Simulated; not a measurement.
Ts, configuration [Rn] 5f14 6d10 7s2 7p5 (a chosen configuration; the ground configuration is not known).

All-electron calculation, Dirac Kohn-Sham, LDA (Slater exchange, VWN5 correlation), spin-unpolarised, spherical densities, point nucleus; open shells fill j = l - 1/2 first. Program: a radial shooting solver on a logarithmic mesh with Libxc functionals.

Energy parts (hartree):
total: -53812.2184
kinetic: 84968.1533
electron-nucleus: -156775.2265
Hartree: 18744.5081
exchange-correlation: -749.6533

Orbitals (lengths in bohr, moments of r in powers of bohr; r(max) is where P^2 peaks; r(90%) holds 90 % of the orbital's charge):
orbital,occ.,eigenvalue (hartree),r(90%),<r>,r(max)
1s1/2,2,-8046.788,0.0171,0.008834,0.004497
2s1/2,2,-1675.104,0.0594,0.03633,0.03122
2p1/2,2,-1622.455,0.0497,0.02789,0.01966
2p3/2,4,-1101.868,0.0692,0.04239,0.03282
3s1/2,2,-453.2749,0.146,0.09751,0.09112
3p1/2,2,-430.5657,0.139,0.09006,0.08273
3p3/2,4,-303.4710,0.174,0.1160,0.1081
3d3/2,4,-273.3422,0.154,0.09855,0.08129
3d5/2,6,-253.2419,0.162,0.1053,0.08724
4s1/2,2,-132.6978,0.302,0.2097,0.2026
4p1/2,2,-122.0607,0.300,0.2056,0.1974
4p3/2,4,-85.28220,0.364,0.2524,0.2435
4d3/2,4,-70.47939,0.359,0.2432,0.2294
4d5/2,6,-64.93969,0.375,0.2551,0.2407
4f5/2,6,-45.57207,0.355,0.2338,0.1952
4f7/2,8,-43.91797,0.362,0.2393,0.1999
5s1/2,2,-36.34106,0.580,0.4118,0.4017
5p1/2,2,-31.60064,0.593,0.4180,0.4051
5p3/2,4,-20.67382,0.718,0.5075,0.4899
5d3/2,4,-14.30022,0.763,0.5310,0.5025
5d5/2,6,-12.83188,0.799,0.5560,0.5250
5f5/2,6,-5.19846,0.925,0.6205,0.5520
5f7/2,8,-4.86237,0.946,0.6351,0.5637
6s1/2,2,-7.59346,1.15,0.8183,0.7807
6p1/2,2,-5.80232,1.22,0.8651,0.8148
6p3/2,4,-3.24564,1.53,1.082,1.003
6d3/2,4,-1.23231,1.91,1.311,1.149
6d5/2,6,-1.00239,2.05,1.399,1.215
7s1/2,2,-0.89411,2.68,1.871,1.672
7p1/2,2,-0.45692,3.24,2.212,1.891
7p3/2,3,-0.17426,4.78,3.180,2.594

The highest occupied level is 7p3/2 at -4.742 eV. Summed over all electrons, <r^2> = 97.42 bohr^2, which gives a Langevin (diamagnetic) susceptibility term of -77.2 x 10^-6 cm^3/mol. The density falls to 0.001 e/bohr^3 at r = 4.88 bohr.

Timing: the calculation behind this took 0.21 s on one thread (processor not recorded).
